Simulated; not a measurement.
# Abstraction of Cl: C2H5Cl2Ga + SbCl2 → C2H5ClGa + SbCl3

Species: C2H5Cl2Ga `C[CH2][Ga]([Cl])[Cl]`, singlet; SbCl2 `[Cl][Sb][Cl]`, doublet; C2H5ClGa `C[CH2][Ga][Cl]`, doublet; SbCl3 (antimony trichloride) `[Cl][Sb]([Cl])[Cl]`, singlet. A radical takes Cl: the energy is the difference in strength between the Ga–Cl bond broken and the Sb–Cl bond made.

Shapes, held fixed at every level: PBE0-D4/def2-TZVP. Flexible molecules stand in one conformer, not always the lowest. Programs: an electronic-structure code. Electronic energies: no zero-point or thermal term.

```
                level                    kind  ΔE (kJ/mol)  less CCSD(T)/def2-TZVPP
         MP2/def2-SVP     perturbation theory       +139.3                    +21.1
       MP2/def2-TZVPP     perturbation theory       +117.2                     -1.0
    PBE-D4/def2-TZVPP                     GGA        +84.2                    -34.0
  BHLYP-D4/def2-TZVPP           global hybrid       +109.3                     -8.9
r2SCAN0-D4/def2-TZVPP           global hybrid       +108.6                     -9.6
   wB97X-V/def2-TZVPP  range-separated hybrid       +111.9                     -6.3
        CCSD/def2-SVP   coupled cluster or CI       +140.1                    +21.9
   CCSD(T)/def2-TZVPP   coupled cluster or CI       +118.2                      0.0
```

The highest level, CCSD(T)/def2-TZVPP, gives ΔE = +118.2 kJ/mol; the levels span +84.2 to +140.1. The column of differences is taken from that level and isn't an error. No measured value is set beside it here. Open shells run unrestricted. For atoms past krypton def2 sets carry core potentials with scalar relativity. Relativity is left out for Ga. Outer-core shells of Ga, Sb are correlated in most correlated rows, in sets that cover them unevenly.

Timing: 27 timed runs behind this (inputs of 3 to 10 atoms) needed 2.1 s to 8.9 min of wall time each (median 10 s), on 2 to 4 threads of Arm Neoverse V1 (where recorded). Among them: PBE-D4/def2-TZVPP single point (4 runs), 2.1 to 4.4 s each; CCSD(T)/def2-SVP single point (4 runs), 2.2 to 20 s each; wB97X-V/def2-TZVPP single point (4 runs), 6.5 to 17 s each; CCSD(T)/def2-TZVPP single point (4 runs), 23 s to 8.9 min each. This isn't a like-for-like benchmark. Some hosts were shared with other jobs. The program was a development build.
